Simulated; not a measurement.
ZnMe(SeMe) (C₂H₆SeZn), relaxed as a singlet with RKS PBE-D4/def2-SVP, starting from the GFN2-xTB geometry. Force threshold 0.02 eV/Å.

Start:

```csv
atom,x (Å),y (Å),z (Å)
Zn1,-0.733,0.685,-0.336
C2,-0.977,0.324,-2.310
H3,-1.336,-0.686,-2.469
H4,-0.039,0.438,-2.840
H5,-1.695,1.009,-2.746
Se6,-0.310,0.904,2.018
C7,1.087,-0.487,2.142
H8,0.677,-1.447,1.840
H9,1.392,-0.525,3.184
H10,1.934,-0.213,1.518
```

```
step   energy (eV)  largest force component (eV/Å)  SCF passes
   1  -115905.2383                           1.501          17
   2  -115905.3612                           0.682          19
   3  -115905.3736                           0.103          20
   4  -115905.3753                           0.024          20
   5  -115905.3756                           0.015          21
   6  -115905.3760                           0.018          20
```

Force components are those of the run's own axes.

End:

Cartesian coordinates in Å:
```
Zn -0.6867 0.5970 -0.3514
C -0.9640 0.3250 -2.2563
H -1.3506 -0.6938 -2.4629
H -0.0173 0.4553 -2.8194
H -1.6990 1.0555 -2.6531
Se -0.3465 0.9121 1.9103
C 1.0659 -0.4728 2.1083
H 0.6863 -1.4786 1.8507
H 1.3560 -0.4667 3.1757
H 1.9560 -0.2330 1.4982
```

By distances, no bond broke or formed. The bond that changes most is Zn1–Se6, from 2.40 to 2.31 Å (atoms count from 1).

The force fell under the threshold at step 5, but the optimiser went on. No frequencies were taken in this run, so the end may be a saddle point.

Run time 9 s (4 threads of Intel Xeon Platinum 8259CL on a shared host).
